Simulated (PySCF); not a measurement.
**Unknown compound**

Molecular formula: C6H13NOSi. Simulated spectra:

1H NMR (500 MHz, computed): δ 5.17 (s, 3H), 4.62 (q, 1H), 1.46 (d, 3H), 1.34 (m, 1H), 1.11 (m, 1H), 1.02 (m, 1H), 0.99 (br s, 1H), 0.82 (m, 1H), 0.82 (m, 1H).

13C{1H} NMR (computed): δ 198.8 (C), 80.3 (CH), 22.1 (CH3), 20.2 (CH), 16.4 (CH2), 15.5 (CH2).

Relativity neglected, a single conformation, no solvent model, equivalent nuclei averaged. GIAO PBE0/pcSseg-1 shieldings; GFN2-xTB structure; PySCF 2.14.0 with density-fitted response routines.

Chemical shifts δ = σref − σ; 1H, 13C against TMS, all at this level.

Task: Which candidate is it?
A. C=NC(=O)[C@@H]([SiH3])C(C)C
B. C[C@H](O)/C(=N\[SiH3])C1CC1
C. CNC(=O)[C@@H](C)/C=C/[SiH3]
D. C/N=C/[C@@H]1COCC[SiH2]1

Result: B. 

- The formula gives 2 degrees of unsaturation (1 ring in the answer).
- 6 carbon signals for 6 carbons: no two carbons are equivalent.
- Carbon types of the structure: 1 × C, 2 × CH, 2 × CH2, 1 × CH3, leaving 4 H on heteroatoms.
- δC 198.8: C=N carbon.
- δC 80.3: sp3 CH bonded to O; the inductive effect lowers its shielding.
- δC 20.2, 16.4, 15.5: three-membered-ring carbon; carbons of three-membered rings are unusually shielded.
- δH 4.62: hydrogen on an sp3 CH bonded to O; its carbon carries O, an electronegative neighbour.
- δH 0.99: hydrogen on an alcohol oxygen; exchangeable, gas-phase position.

The others: C=NC(=O)[C@@H]([SiH3])C(C)C would give 7 signals for carbon-bound and other non-exchanging H, not 8; C/N=C/[C@@H]1COCC[SiH2]1 would give 11 signals for carbon-bound and other non-exchanging H, not 8; CNC(=O)[C@@H](C)/C=C/[SiH3] would give 6 signals for carbon-bound and other non-exchanging H, not 8.

Exchangeable OH/NH protons stand at their gas-phase positions; hydrogen bonding in a real sample shifts them, mostly to higher δ. Shifts are as computed. Against solution values, carbons near 30 ppm lie about +3 ppm off and those near 130 ppm about +5 ppm. Of 1309 compounds with measured shifts, 239 miss one by over three times the rms of a fit or turn the order of signals round; such compounds aren't used in these exercises. No couplings were computed; multiplicities are counted from neighbouring protons, with m where these are inequivalent, close in shift, in a saturated or five-membered ring or joined by F or P, and br s for small geminal =CH2 splittings.

Cost: 4 timed runs behind this (PBE0/pcSseg-1 NMR shielding; inputs of 22 atoms) took 59 s to 2.9 min of wall time each, on one thread of various Arm Neoverse and Intel Xeon processors. The hosts were shared with other jobs.
